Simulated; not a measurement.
Relaxations of different proposals for one formula. O4Si4. Multiplicity 1 throughout.

The numbers are results of PBE0/def2-SVP, restricted, not measurements.

```json
[
 {"": "A", "start": "linear chain, atoms in the order Si-O-Si-O-Si-O-Si-O", "first stationary point": "minimum", "final structure": "three-dimensional, 8 bonds (1 O with 1 neighbour, 3 O with 2 neighbours, 3 Si with 2 neighbours, 1 Si with 3 neighbours)", "point group": "C1", "ΔE (kcal/mol)": "48.0"},
 {"": "B", "start": "cube, atoms in the order Si-O-Si-O-Si-O-Si-O", "first stationary point": "minimum", "final structure": "network as at the start; three-dimensional, 12 bonds (4 O with 3 neighbours, 4 Si with 3 neighbours)", "point group": "Td", "ΔE (kcal/mol)": "9.0"},
 {"": "C", "start": "planar ring, atoms in the order Si-O-Si-O-Si-O-Si-O", "first stationary point": "first-order saddle (D4h; mode on Si; against the end: another conformation or arrangement)", "final structure": "network as at the start; three-dimensional, 8 bonds (4 O with 2 neighbours, 4 Si with 2 neighbours)", "point group": "D2d", "ΔE (kcal/mol)": "0.0"},
 {"": "D", "start": "square antiprism, atoms in the order Si-O-Si-O-Si-O-Si-O", "first stationary point": "minimum", "final structure": "three-dimensional, 12 bonds (4 O with 3 neighbours, 4 Si with 3 neighbours)", "point group": "Td", "ΔE (kcal/mol)": "9.0"},
 {"": "E", "start": "crown, atoms in the order Si-O-Si-O-Si-O-Si-O", "first stationary point": "first-order saddle (D4h; mode on Si; against the end: another conformation or arrangement)", "final structure": "network as at the start; three-dimensional, 8 bonds (4 O with 2 neighbours, 4 Si with 2 neighbours)", "point group": "D2d", "ΔE (kcal/mol)": "0.0"}
]
```

A symmetric start tends to keep its symmetry and may stop on a saddle point; such points were followed down their imaginary modes. ΔE is the electronic energy of the final structure above the lowest one found. Bonds are judged by distance (1.2 times the sum of covalent radii, 1.32 for bridging hydrogen, 1.5 where pieces are held stiffly; atoms across a flat four-ring of two O, N, S or halogen bridges, and doubly bridged s-block atoms, are not joined). These are local relaxations, not a global search.
The multiplicity was held at 1; other spin states were not compared, and one may lie lower.
A: The run left the line of its start without a push: numerical noise or an electronic solution of lower symmetry bent it.
